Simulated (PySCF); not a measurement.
Al2(mu-Br)2(OH)4 (Al₂Br₂H₄O₄), SMILES [OH][Al]([Br])[OH].[Al]([OH])([Br])[OH] (of the two monomers; the molecule is their bridged dimer), neutral, multiplicity 1.

Geometry: PBE0-D3(BJ)/def2-SVP. The isomer is the one that the SMILES or the coordinates give; other isomers of the formula were not compared. The values are those of a single conformer.

Calculation: B3LYP/def2-SVP (PySCF).

Symmetry labels are those of the subgroup C2 that the program uses (full group C2).

Computed valence orbital energies around the gap with their symmetry:
```csv
orbital,symmetry,energy (eV)
HOMO−7,B,-9.10
HOMO−6,A,-9.09
HOMO−5,B,-8.89
HOMO−4,B,-8.71
HOMO−3,A,-8.70
HOMO−2,A,-8.49
HOMO−1,A,-8.32
HOMO,B,-8.14
LUMO,A,-0.39
LUMO+1,B,0.09
LUMO+2,B,1.21
LUMO+3,B,1.32
```
